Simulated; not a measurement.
Ionisation ladder of promethium, from Pm22+ to Pm43+. Each ion is in the ground configuration listed by NIST, and IE = E(next ion) - E(this ion). Calculated with a radial shooting solver on a logarithmic mesh with Libxc functionals: non-relativistic Kohn-Sham, LDA (Slater exchange, Perdew-Wang correlation), spin-unpolarised, spherical densities, point nucleus; relativity is left out, which matters for an element this heavy.

[
 {"species": "Pm22+", "configuration": "[Kr] 4d3", "E (hartree)": "-9444.5987", "IE, Delta-SCF (eV)": "689.47", "-e(HOMO) (eV)": "670.27", "HOMO": "4d", "<r> HOMO (bohr)": "0.588", "IE, NIST (eV)": "689", "kind": "theory", "error (eV)": "+0.5"},
 {"species": "Pm23+", "configuration": "[Kr] 4d2", "E (hartree)": "-9419.2612", "IE, Delta-SCF (eV)": "728.27", "-e(HOMO) (eV)": "708.77", "HOMO": "4d", "<r> HOMO (bohr)": "0.582", "IE, NIST (eV)": "730", "kind": "theory", "error (eV)": "-1.7"},
 {"species": "Pm24+", "configuration": "[Kr] 4d1", "E (hartree)": "-9392.4977", "IE, Delta-SCF (eV)": "767.67", "-e(HOMO) (eV)": "747.87", "HOMO": "4d", "<r> HOMO (bohr)": "0.575", "IE, NIST (eV)": "767", "kind": "theory", "error (eV)": "+0.7"},
 {"species": "Pm25+", "configuration": "[Kr]", "E (hartree)": "-9364.2864", "IE, Delta-SCF (eV)": "913.91", "-e(HOMO) (eV)": "893.90", "HOMO": "4p", "<r> HOMO (bohr)": "0.570", "IE, NIST (eV)": "916", "kind": "theory", "error (eV)": "-2.1"},
 {"species": "Pm26+", "configuration": "[Ar] 3d10 4s2 4p5", "E (hartree)": "-9330.7008", "IE, Delta-SCF (eV)": "954.18", "-e(HOMO) (eV)": "933.98", "HOMO": "4p", "<r> HOMO (bohr)": "0.565", "IE, NIST (eV)": "956", "kind": "theory", "error (eV)": "-1.8"},
 {"species": "Pm27+", "configuration": "[Ar] 3d10 4s2 4p4", "E (hartree)": "-9295.6354", "IE, Delta-SCF (eV)": "994.80", "-e(HOMO) (eV)": "974.43", "HOMO": "4p", "<r> HOMO (bohr)": "0.561", "IE, NIST (eV)": "998", "kind": "theory", "error (eV)": "-3.2"},
 {"species": "Pm28+", "configuration": "[Ar] 3d10 4s2 4p3", "E (hartree)": "-9259.0773", "IE, Delta-SCF (eV)": "1035.7", "-e(HOMO) (eV)": "1015.2", "HOMO": "4p", "<r> HOMO (bohr)": "0.556", "IE, NIST (eV)": "1040", "kind": "theory", "error (eV)": "-4.3"},
 {"species": "Pm29+", "configuration": "[Ar] 3d10 4s2 4p2", "E (hartree)": "-9221.0151", "IE, Delta-SCF (eV)": "1076.9", "-e(HOMO) (eV)": "1056.3", "HOMO": "4p", "<r> HOMO (bohr)": "0.552", "IE, NIST (eV)": "1113", "kind": "theory", "error (eV)": "-36.1"},
 {"species": "Pm30+", "configuration": "[Ar] 3d10 4s2 4p1", "E (hartree)": "-9181.4399", "IE, Delta-SCF (eV)": "1118.2", "-e(HOMO) (eV)": "1097.5", "HOMO": "4p", "<r> HOMO (bohr)": "0.548", "IE, NIST (eV)": "1158", "kind": "theory", "error (eV)": "-39.8"},
 {"species": "Pm31+", "configuration": "[Ar] 3d10 4s2", "E (hartree)": "-9140.3466", "IE, Delta-SCF (eV)": "1219.7", "-e(HOMO) (eV)": "1199.2", "HOMO": "4s", "<r> HOMO (bohr)": "0.544", "IE, NIST (eV)": "1261", "kind": "theory", "error (eV)": "-41.3"},
 {"species": "Pm32+", "configuration": "[Ar] 3d10 4s1", "E (hartree)": "-9095.5244", "IE, Delta-SCF (eV)": "1259.8", "-e(HOMO) (eV)": "1240.0", "HOMO": "4s", "<r> HOMO (bohr)": "0.540", "IE, NIST (eV)": "1309", "kind": "semi-emp.", "error (eV)": "-48.9"},
 {"species": "Pm33+", "configuration": "[Ar] 3d10", "E (hartree)": "-9049.2279", "IE, Delta-SCF (eV)": "2263.6", "-e(HOMO) (eV)": "2215.1", "HOMO": "3d", "<r> HOMO (bohr)": "0.230", "IE, NIST (eV)": "2251", "kind": "theory", "error (eV)": "+12.6"},
 {"species": "Pm34+", "configuration": "[Ar] 3d9", "E (hartree)": "-8966.0427", "IE, Delta-SCF (eV)": "2361.6", "-e(HOMO) (eV)": "2312.3", "HOMO": "3d", "<r> HOMO (bohr)": "0.227", "IE, NIST (eV)": "2344", "kind": "theory", "error (eV)": "+17.6"},
 {"species": "Pm35+", "configuration": "[Ar] 3d8", "E (hartree)": "-8879.2561", "IE, Delta-SCF (eV)": "2461.1", "-e(HOMO) (eV)": "2411.1", "HOMO": "3d", "<r> HOMO (bohr)": "0.225", "IE, NIST (eV)": "2443", "kind": "theory", "error (eV)": "+18.1"},
 {"species": "Pm36+", "configuration": "[Ar] 3d7", "E (hartree)": "-8788.8133", "IE, Delta-SCF (eV)": "2562.0", "-e(HOMO) (eV)": "2511.3", "HOMO": "3d", "<r> HOMO (bohr)": "0.223", "IE, NIST (eV)": "2549", "kind": "theory", "error (eV)": "+13.0"},
 {"species": "Pm37+", "configuration": "[Ar] 3d6", "E (hartree)": "-8694.6603", "IE, Delta-SCF (eV)": "2664.4", "-e(HOMO) (eV)": "2613.0", "HOMO": "3d", "<r> HOMO (bohr)": "0.221", "IE, NIST (eV)": "2652", "kind": "theory", "error (eV)": "+12.4"},
 {"species": "Pm38+", "configuration": "[Ar] 3d5", "E (hartree)": "-8596.7440", "IE, Delta-SCF (eV)": "2768.3", "-e(HOMO) (eV)": "2716.1", "HOMO": "3d", "<r> HOMO (bohr)": "0.219", "IE, NIST (eV)": "2755", "kind": "theory", "error (eV)": "+13.3"},
 {"species": "Pm39+", "configuration": "[Ar] 3d4", "E (hartree)": "-8495.0117", "IE, Delta-SCF (eV)": "2873.5", "-e(HOMO) (eV)": "2820.7", "HOMO": "3d", "<r> HOMO (bohr)": "0.217", "IE, NIST (eV)": "2892", "kind": "theory", "error (eV)": "-18.5"},
 {"species": "Pm40+", "configuration": "[Ar] 3d3", "E (hartree)": "-8389.4119", "IE, Delta-SCF (eV)": "2980.1", "-e(HOMO) (eV)": "2926.6", "HOMO": "3d", "<r> HOMO (bohr)": "0.215", "IE, NIST (eV)": "2997", "kind": "theory", "error (eV)": "-16.9"},
 {"species": "Pm41+", "configuration": "[Ar] 3d2", "E (hartree)": "-8279.8942", "IE, Delta-SCF (eV)": "3088.1", "-e(HOMO) (eV)": "3033.9", "HOMO": "3d", "<r> HOMO (bohr)": "0.213", "IE, NIST (eV)": "3112", "kind": "theory", "error (eV)": "-23.9"},
 {"species": "Pm42+", "configuration": "[Ar] 3d1", "E (hartree)": "-8166.4092", "IE, Delta-SCF (eV)": "3197.3", "-e(HOMO) (eV)": "3142.5", "HOMO": "3d", "<r> HOMO (bohr)": "0.211", "IE, NIST (eV)": "3219", "kind": "theory", "error (eV)": "-21.7"},
 {"species": "Pm43+", "configuration": "[Ar]", "E (hartree)": "-8048.9092", "IE, Delta-SCF (eV)": "3491.4", "-e(HOMO) (eV)": "3443.4", "HOMO": "3p", "<r> HOMO (bohr)": "0.241", "IE, NIST (eV)": "3519", "kind": "theory", "error (eV)": "-27.6"}
]

Reference values: NIST Atomic Spectra Database (exp. = measured, semi-emp. = semi-empirical, theory = theoretical value adopted there). Errors are taken from the NIST values before rounding. The ionisation energy per charge of the ion left behind rises most, in proportion, at Pm33+ ([Ar] 3d10), from 38.176 to 66.576 eV. Relativity is left out here, which matters for elements this heavy. Spin polarisation and multiplet splitting are left out, so open shells lie too high by an amount that depends on their filling.

Beside tabulated values, note that spin-unpolarised runs miss the spin-polarisation part of the exchange energy of open shells.

Time and hardware: 23 timed runs behind this took 0.06 to 0.09 s of wall time each (median 0.07 s), on one thread (processor not recorded).
